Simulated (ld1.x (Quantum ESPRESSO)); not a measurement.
## Scattering properties, PAW potential for iron (Fe)

iron (Fe), PAW, made with ld1.x (Quantum ESPRESSO) 7.5 (PBE, scalar-relativistic). Core [Ar], reference 3d6 4s2 4p0. Waves: 4s (bound): rcut 1.80, rcutus 2.10 bohr; 4s channel at 2.5 Ry: rcut 1.80, rcutus 2.10 bohr; 4p (bound, empty): rcut 2.95, rcutus 3.55 bohr; 4p channel at 3.9 Ry: rcut 2.95, rcutus 3.55 bohr; 3d (bound): rcut 1.25, rcutus 1.70 bohr; 3d channel at 1.2 Ry: rcut 1.25, rcutus 1.70 bohr. Local part: all-electron potential smoothed inside 2.80 bohr (lloc = -1). Core correction: Bessel-smoothed model core inside 1.70 bohr. Augmentation charge: PSQ, inside the norm-conserving radii.

The phase is arctan(r·u′/u) with u = r·R(r), unwrapped; energies in Ry, scanned from -3 to 5 Ry. A pole is an energy at which the radial function vanishes at the test radius. The pseudo phase is shifted by a multiple of π to meet the all-electron one at the reference energy, and phase errors are pseudo minus all-electron; the curves can meet again beyond the range given. Levels narrower than the energy grid can be missing from the lists of poles.

```
channel  radius (bohr)  reference energy (Ry)  poles, all-electron      poles, pseudo  unbroken range about the reference energy with phases within 0.05 rad  phase error 1 Ry above the reference energy (rad)
      s           3.85                  -0.39          -0.04, 3.13  -0.04, 3.12, 4.07                                                              below 3.9                                             -0.001
      p           3.85                  -0.10           0.55, 3.80         0.53, 3.80                                                              below 1.4                                             -0.012
      d           3.85                  -0.55    -0.53, 1.62, 4.99        -0.53, 1.62                                                              below 3.0                                             +0.001
```

Phases in the p channel:

| E (Ry) | all-electron | pseudo |
| --- | --- | --- |
| -3.00 | 1.415 | 1.414 |
| -2.52 | 1.399 | 1.398 |
| -2.04 | 1.377 | 1.376 |
| -1.56 | 1.343 | 1.342 |
| -1.08 | 1.283 | 1.281 |
| -0.60 | 1.124 | 1.122 |
| -0.12 | -0.167 | -0.167 |
| 0.36 | -1.473 | -1.478 |
| 0.84 | -1.671 | -1.682 |
| 1.32 | -1.845 | -1.877 |
| 1.80 | -2.470 | -2.717 |
| 2.28 | -4.243 | -4.307 |
| 2.76 | -4.548 | -4.559 |
| 3.24 | -4.648 | -4.650 |
| 3.72 | -4.704 | -4.705 |
| 4.20 | -4.750 | -4.750 |
| 4.68 | -4.798 | -4.804 |

Cost: the run behind this took 2.2 s (wall time) on one thread (processor not recorded).
